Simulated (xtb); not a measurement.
xtb input (GFN-FF):

```bash
xtb mol.xyz --gfnff --opt tight --chrg 1 --uhf 0
```
mol.xyz:
```
3

Zn    -0.35662410    -0.64163584    -0.28468032
S      0.57711211     1.17392582     0.45907469
H      1.46492907     0.46626226     1.19521433
```

End of the output:

```
         :::::::::::::::::::::::::::::::::::::::::::::::::::::
         ::                     SUMMARY                     ::
         :::::::::::::::::::::::::::::::::::::::::::::::::::::
         :: total energy               1.271917463792 Eh    ::
         :: gradient norm              0.000045098647 Eh/a0 ::
         ::.................................................::
         :: bond energy               -0.149717516840 Eh    ::
         :: angle energy               0.001376604726 Eh    ::
         :: torsion energy             0.000000000000 Eh    ::
         :: repulsion energy           0.003586647785 Eh    ::
         :: electrostat energy         1.417561539125 Eh    ::
         :: dispersion energy         -0.000889811004 Eh    ::
         :: HB energy                  0.000000000000 Eh    ::
         :: XB energy                  0.000000000000 Eh    ::
         :: bonded atm energy          0.000000000000 Eh    ::
         :: external energy            0.000000000000 Eh    ::
         :: add. restraining           0.000000000000 Eh    ::
         :: total charge               1.000000000000 e     ::
         :::::::::::::::::::::::::::::::::::::::::::::::::::::

           -------------------------------------------------
          |                Property Printout                |
           -------------------------------------------------

molecular dipole:
                 x           y           z       tot (Debye)
 q only:        0.492       0.162       0.401       1.665
           -------------------------------------------------
          |                Geometry Summary                 |
           -------------------------------------------------

      molecular mass/u    :       98.4505107
   center of mass at/Å    :       -0.1607422      -0.1373608      -0.1301216
  moments of inertia/u·Å² :        0.1607077E+01   0.1306160E+03   0.1322231E+03
rotational constants/cm⁻¹ :        0.1048962E+02   0.1290625E+00   0.1274939E+00

 * 1 selected distances

     #   Z          #   Z                                           value/Å
     2  16 S        3   1 H                                       1.3774807 (max)

 * 1 distinct bonds (by element types)

   Z      Z             #   av. dist./Å        max./Å        min./Å
   1 H   16 S           1     1.3774807     1.3774807     1.3774807

optimized geometry written to: xtbopt.xyz

           -------------------------------------------------
          | TOTAL ENERGY                1.271917463792 Eh   |
          | GRADIENT NORM               0.000045098647 Eh/α |
           -------------------------------------------------
########################################################################
[WARNING] Runtime exception occurred
-1- gfnff_setup: Could not read topology file.
########################################################################

------------------------------------------------------------------------
------------------------------------------------------------------------
 total:
 SCF:
 ANC optimizer:
Note: The following floating-point exceptions are signalling: IEEE_UNDERFLOW_FLAG IEEE_DENORMAL
normal termination of xtb
```
